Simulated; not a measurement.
Cu(IH)(SiH3) (C₃H₇CuN₂Si), relaxed as a singlet with RKS r2SCAN-D4/def2-SVP, starting from the GFN2-xTB geometry. Force threshold 0.02 eV/Å.

Start:

```xyz
14

C     0.378   -0.134    0.441
C     1.344   -1.177    2.184
C     2.073   -0.069    1.918
Cu   -0.841    0.311   -1.022
N     0.321   -1.196    1.276
N     1.469    0.548    0.857
Si   -2.297    0.837   -2.754
H    -0.392   -1.907    1.226
H     1.468   -1.934    2.930
H     2.952    0.319    2.388
H     1.786    1.403    0.428
H    -2.850   -0.265   -3.591
H    -1.833    1.735   -3.849
H    -3.577    1.529   -2.431
```

```tsv
step	energy (eV)	largest force component (eV/Å)	SCF passes
1	-58705.5798	1.764	21
2	-58705.6825	0.738	22
3	-58705.6945	0.250	23
4	-58705.6956	0.050	24
5	-58705.6957	0.006	24
```

Force components are those of the run's own axes.

End:

```xyz
14

C     0.3373   -0.1204    0.3996
C     1.3308   -1.1779    2.1704
C     2.0652   -0.0605    1.9002
Cu   -0.8539    0.3141   -1.0277
N     0.2995   -1.1836    1.2497
N     1.4403    0.5523    0.8300
Si   -2.2840    0.8314   -2.7350
H    -0.4228   -1.8927    1.1914
H     1.4582   -1.9490    2.9258
H     2.9598    0.3361    2.3734
H     1.7496    1.4129    0.3922
H    -2.7947   -0.3435   -3.5386
H    -1.7260    1.7455   -3.8027
H    -3.5591    1.5352   -2.3287
```

By distances, no bond broke or formed. The bond that changes most is C1–Cu4, from 1.96 to 1.91 Å (atoms count from 1).

No frequencies were taken in this run, so the end may be a saddle point.

Run time 26 s (4 threads of Arm Neoverse N1 on a shared host).
